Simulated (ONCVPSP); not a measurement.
# Before and after: ONCV potential for Rn

```json
{
 "Element": "radon",
 "Generator": "ONCVPSP 4.0.1",
 "Type": "optimised norm-conserving Vanderbilt (ONCV)",
 "Functional": "PBE",
 "Relativity": "scalar-relativistic",
 "Frozen core": "[Kr] 4d10 4f14",
 "Valence charge": "26",
 "Reference configuration": "5s2 5p6 5d10 6s2 6p6",
 "Partial waves": "5s+6s: rc 1.30 bohr, ncon 4, nbas 7, qcut 9.6 1/bohr, 2 projectors; 5p+6p: rc 1.40 bohr, ncon 3, nbas 6, qcut 11.5 1/bohr, 2 projectors; 5d: rc 1.05 bohr, ncon 3, nbas 6, qcut 10.3 1/bohr, local",
 "Local potential": "the d channel",
 "Core correction": "none"
}
```

Change: all radii scaled by about 1.18 (s 1.54, p 1.66, d 1.24 bohr).

Cutoffs: the cutoffs (Ha) at which the residual kinetic energy of the hardest occupied pseudo-wave falls to 1 and 0.1 mHa per electron; they do not see the model core or the augmentation charge, which bear on the density cutoff. Errors are all-electron minus pseudo energies relative to the spin-unpolarised reference configuration.

Q: Predict the effect on cutoff, ghosts and configuration errors.

A: The potential gets softer (39 Ha and 55 Ha → 32 Ha and 38 Ha); of the 4 tests that both files solve, the error grows in 3 and shrinks in 0 by more than 15 % and 0.3 meV (median size 21.7 → 25.0 meV); neither file shows a bound ghost. A larger radius leaves more room for a smooth pseudo-wave, so fewer plane waves are needed. More of the atom is replaced by a form fitted at one configuration, so other configurations suffer.

| quantity | base | changed |
| --- | --- | --- |
| cutoff, loose | 39 Ha | 32 Ha |
| cutoff, tight | 55 Ha | 38 Ha |
| loose cutoff by channel | s 38 Ha, p 39 Ha, d 31 Ha | s 32 Ha, p 23 Ha, d 31 Ha |
| bound ghosts | none | none |
| GHOST(+) flags under 300 eV | none | none |
| error for 5s2 5p6 5d10 6s2 6p5, meV [ΔE 11.75 eV] | -4.5 | -5.8 |
| error for 5s2 5p6 5d10 6s2 6p4, meV [ΔE 32.13 eV] | -14 | -17 |
| error for 5s2 5p6 5d10 6s2 6p3, meV [ΔE 61.84 eV] | -29 | -33 |
| error for 5s2 5p5 5d10 6s2 6p6, meV [ΔE 135.83 eV] | -238 | -302 |

Time and hardware: of two timed runs behind this, the shorter took 3.5 s of wall time and the longer 3.6 s, on one thread (processor not recorded).
